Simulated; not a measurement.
`[CH3][Sn]([OH])([Cl])[Cl]` + H–F → `[CH3][Sn]([OH])([F])[Cl]` + HCl at 500 K and 1 bar (ligand exchange at the Sn–Cl bond).

Isolated molecules relaxed with PBE0-D4/def2-TZVP; ΔE leaves out vibrations. CCSD(T)/CBS adds triple-zeta CCSD(T) − MP2 to the extrapolated MP2 energy (def2 sets, frozen cores). This one scheme is used for every species. def2 core potentials past Kr. For Sn outer-core shells are correlated without core-valence functions, which leaves a few kJ/mol of doubt a bond. One conformer a species, not always the lowest.

| species | CCSD(T)/CBS energy (Eh) | H − E (kJ/mol) | S (J/(mol·K)) |
| --- | --- | --- | --- |
| `[CH3][Sn]([OH])([Cl])[Cl]` | -1249.34724 | 188.7 | 476.3 |
| H–F | -100.39570 | 39.4 | 188.7 |
| `[CH3][Sn]([OH])([F])[Cl]` | -889.34819 | 189.5 | 465.4 |
| HCl | -460.38127 | 32.5 | 201.9 |

H − E and S are ideal-gas, rigid-rotor, harmonic terms from PBE0-D4/def2-TZVP, for one conformer and one mirror image of each species. 1 Eh = 2625.50 kJ/mol, R = 8.31446 J/(mol·K).

Question: By hand: ΔE, ΔH, ΔS and ΔG.

Answer: ΔE = (-889.34819) + (-460.38127) − (-1249.34724) − (-100.39570) = 0.01348 Eh = 35.4 kJ/mol. Δ(H − E) = 189.5 + 32.5 − 188.7 − 39.4 = -6.1, so ΔH = 29.3 kJ/mol. ΔS = 465.4 + 201.9 − 476.3 − 188.7 = 2.3 J/(mol·K). ΔG = 29.3 − 500 × (2.3)/1000 = 28.2 kJ/mol.

Question: By hand: the equilibrium constant, and the temperature at which ΔG would vanish if ΔH and ΔS stayed fixed.

Answer: log₁₀ K = −ΔG/(RT ln 10) = -2.9. ΔG = 0 at ΔH/ΔS = 12739 K, far beyond where these terms or the molecules hold.

The number of gas molecules stays the same, so ΔS is small and ΔH decides. A doubt of 5 kJ/mol in ΔE shifts log₁₀ K by 0.5 here. Other conformers and mirror images would add mixing entropy, several J/(mol·K) or more a flexible species. Modes under 60 cm⁻¹, often nearly free rotors, make the harmonic entropy too high. These are equilibria of isolated gas molecules and say nothing of rates. Largest T1 diagnostic: 0.013 (customary marks: 0.02 for closed shells, 0.045 for open ones).

Wall-clock times of runs on species here (2 to 9 atoms): PBE0-D4/def2-TZVP relaxation (4 runs), 0.65 s to 1.7 min each; PBE0-D4/def2-TZVP vibrational analysis (4 runs), 1.2 s to 2.9 min each. They ran on 2 to 4 threads of Arm Neoverse V2 (where recorded). Some hosts were shared with other jobs. The program was a development build.
